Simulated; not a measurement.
The numbers below are computed, except where a source is named.
The silver ion Ag2+, configuration [Ar] 3d10 4p6 4d9 4f2 (not the ground configuration).

Code: a radial shooting solver on a logarithmic mesh with Libxc functionals. Model: scalar-relativistic Kohn-Sham, TASK exchange with Perdew-Wang LDA correlation, spin-polarised, spherical densities, finite nucleus; open shells are filled with parallel spins first (spin-orbit coupling, left out, can overturn this in heavy ions); meta-GGA in the generalised Kohn-Sham scheme; Fermi nuclear charge, rms radius 4.5454 fm.

Energy parts (eV):
part                       energy
total                 -144355.598
kinetic                149936.057
electron-nucleus      -346922.364
Hartree                 56602.631
exchange-correlation    -3971.922

Orbitals (lengths in bohr, moments of r in powers of bohr):
orbital	occ.	eigenvalue (eV)	<r>	<r^2>
1s down	1	-25436.21	0.03114	0.001311
1s up	1	-25436.21	0.03114	0.001311
2s up	1	-3808.630	0.1351	0.02151
2s down	1	-3808.283	0.1351	0.02151
2p up	3	-3420.527	0.1178	0.01695
2p down	3	-3420.263	0.1178	0.01695
3s up	1	-746.8876	0.3683	0.1553
3s down	1	-746.7171	0.3683	0.1552
3p up	3	-618.6002	0.3671	0.1566
3p down	3	-618.3981	0.3671	0.1566
3d up	5	-415.6972	0.3451	0.1419
3d down	5	-415.3687	0.3451	0.1418
4p up	3	-107.3873	0.9735	1.080
4p down	3	-106.1443	0.9740	1.081
4d up	5	-50.1083	1.167	1.589
4d down	4	-48.7491	1.167	1.589
4f up	2	-6.6949	4.617	24.73

The highest occupied level is 4f up at -6.695 eV. Spin moment in Bohr magnetons: 3.

Empty levels of this run are not shown, since the potential may be unsettled where no density lies.

The calculation behind this took 0.18 s of wall time on one thread (processor not recorded).
